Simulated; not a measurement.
Consider the ligand exchange at a Ga–Se bond: `C[Se][Ga]([F])[F]` + H–F → `[F][Ga]([F])[F]` + `C[SeH]`.

Gas-phase electronic energies from the program, PBE0-D4/def2-TZVP geometries. CCSD(T)/CBS adds triple-zeta CCSD(T) − MP2 to the extrapolated MP2 energy (def2 sets, frozen cores). This one scheme is used for every species. DFT in def2-TZVPP. For Ga, Se outer-core shells are correlated without core-valence functions, which leaves a few kJ/mol of doubt a bond. Scalar relativity is left out up to krypton. One conformer a species, not always the lowest.

```tsv
level	ΔE (eV)
BLYP	0.32
r2SCAN0	0.42
MP2/def2-QZVPP	0.46
MP2/CBS(def2)	0.53
```

Task: What does CCSD(T)/CBS give? (Estimate.)

Result: The calculation gave: +0.50 eV. The listed levels differ from it by -0.18, -0.08, -0.04, 0.03 eV.

Largest T1 diagnostic among the species: 0.015.

At CCSD(T), def2-SVP lies −0.33 eV from the extrapolated value and def2-TZVPP −0.13 eV. In def2-TZVPP, CCSD(T) changes the Hartree–Fock value by +0.16 eV (the triples alone add +0.03 eV) and MP2 changes it by +0.19 eV. The D4 term adds +0.10 eV with B3LYP and +0.05 eV with PBE0; it sums over pairs of atoms, weighted by their polarisabilities, and B3LYP, whose exchange is more repulsive, gets the larger term.

B3LYP here is the variant with VWN-RPA as its local correlation; programs differ in this.

CCSD(T)/CBS has its own doubt, a few kJ/mol and more with outer-core shells, so smaller differences from it don't rank the levels.

Wall-clock times of runs on species here (2 to 8 atoms): CCSD(T)/def2-QZVPP single point, 0.75 s on 2 threads; CCSD(T)/def2-SVP single point (4 runs), 0.15 to 17 s each on 2 to 4 threads; MP2/def2-QZVPP single point (3 runs), 3.3 to 27 s each on 2 to 4 threads; PBE0-D4/def2-TZVP vibrational analysis (4 runs), 1.2 s to 3 min each on 2 to 4 threads. They ran on Arm Neoverse V1 or Arm Neoverse V2 (where recorded). Some hosts were shared, and the program was a development build.
